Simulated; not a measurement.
Series: hydrosilsesquioxane cages (HSiO1.5)n. All species are isolated molecules in the gas phase. Each species was relaxed from one start; no search for lower structures was made at this level. The shape names give the connectivity of the Si atoms: the relaxed n = 12 and n = 20 cages are distorted from the regular prism and dodecahedron. The small dipole of the n = 20 cage belongs to this puckered structure; a regular dodecahedron would have none.

All values below come from an electronic-structure code with PBE0-D3(BJ)/def2-SVP // PBE-D3(BJ)/def2-SVP.

| species | HOMO–LUMO gap (eV) | vertical ionisation energy (Delta-SCF) (eV) | LUMO (eV) | dipole moment (D) |
|---|---|---|---|---|
| (HSiO1.5)4 cage, tetrahedron | 10.18 | 11.37 | 0.73 | 0.00 |
| (HSiO1.5)6 cage, 3-membered prism | 10.15 | 11.09 | 0.67 | 0.00 |
| (HSiO1.5)8 cage, 4-membered prism | 9.39 | 10.36 | 0.45 | 0.00 |
| (HSiO1.5)10 cage, 5-membered prism | 9.64 | 10.33 | 0.60 | 0.00 |
| (HSiO1.5)12 cage, 6-membered prism | 9.77 | 10.20 | 0.75 | 0.00 |
| (HSiO1.5)20 cage, dodecahedron | 9.92 | – | 0.85 | 0.12 |
